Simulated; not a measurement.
Reactions of C$_{2}$H$_{3}$ClO$_{2}$S (`OC(O)(Cl)C=S`).

Isolated molecules relaxed with PBE0-D4/def2-TZVP; ΔE leaves out vibrations. CBS: MP2 limit from def2 TZ/QZ plus the TZ coupled-cluster correction, frozen cores. This one scheme is used for every species, atoms too. For atomizations the MP2-based limit and the directly extrapolated one differ by several kJ/mol either way, and by 10 to 25 for some Ge, Se and Sn compounds, so smaller differences from it don't rank the levels. Functionals use def2-TZVPP. No spin–orbit coupling; open shells (•) take unrestricted orbitals. Spin–orbit coupling would lower the free atoms: a little for C, Cl, O, S. Each species was taken in one conformer, which may not be the lowest.

```tsv
reaction	CCSD(T)/def2-SVP (kJ/mol)	PBE-D4 (kJ/mol)	ωB97M-V (kJ/mol)	CCSD(T)/CBS(def2) (kJ/mol)
`OC(O)(Cl)C=S` + H–F → `OC(O)(F)Cl` + `C=S`	18	50	31	44
`OC(O)(Cl)C=S` + dimethylamine → `CN(C)C=S` + `OC(O)Cl`	-55	-66	-61	-60
`OC(O)(Cl)C=S` + H₂O → `OC(O)(O)Cl` + `C=S`	4	32	19	29
`OC(O)(Cl)C=S` → 2 C• + Cl• + 3 H• + 2 O• + S•	3179	3570	3426	3405
`OC(O)(Cl)C=S` + `OBCl` → `OB(Cl)C=S` + `OC(O)Cl`	-13	-9	-17	-21
```

Largest T1 diagnostic: 0.016, for `C=S`.

Wall times of runs on species here (2 to 12 atoms): CCSD(T)/def2-SVP single point (11 runs), 0.15 to 7.5 s each; PBE0-D4/def2-TZVP vibrational analysis (11 runs), 0.8 s to 3 min each. They ran on 2 to 4 threads of various Arm Neoverse and Intel Xeon processors (where recorded). Some hosts were shared with other jobs. The program was a development build.
